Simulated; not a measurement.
**Telling isomers of C2H3AlO apart by their spectra**

These gas-phase data were calculated for one isomer of C2H3AlO at r2SCAN-D4/def2-SVP (harmonic, unscaled wavenumbers; equilibrium rotational constants with average atomic masses):

| Item | Value |
| --- | --- |
| rotational constants | 45.6, 2.858, 2.689 GHz |
| all wavenumbers above 1500 cm⁻¹ | 3272, 3160, 3121, 1691 |
| dipole moment | 0.48 D (PBE0/def2-TZVPD) |

Candidates:

(1) `C=C[O][Al]`, a singlet
(2) `C#[C][AlH][OH]`, a singlet

Task: Which structure fits?

Result: Candidate (1). No mode falls between 3300 and 4000 cm⁻¹, where the O–H stretch of (2) would stand.

The same quantities for all candidates:

|  | rotational constants (GHz) | wavenumbers above 1500 cm⁻¹ | dipole (D) | E above the lowest, r2SCAN-D4/def2-SVP (kcal/mol) |
| --- | --- | --- | --- | --- |
| (1) | 45.6, 2.858, 2.689 | 3272, 3160, 3121, 1691 | 0.48 | 0.0 |
| (2) | 22.43, 3.001, 2.647 | 3936, 3448, 2099, 2004 | 1.69 | 10.6 |

Each candidate is one conformer. Programs: an electronic-structure code.

Time and hardware: 6 timed runs behind this (inputs of 7 atoms) took 5.1 to 50 s of wall time each (median 18 s), on one thread of Intel Xeon Platinum 8488C (Sapphire Rapids). The hosts were shared, so the times are rough. The program was a development build.
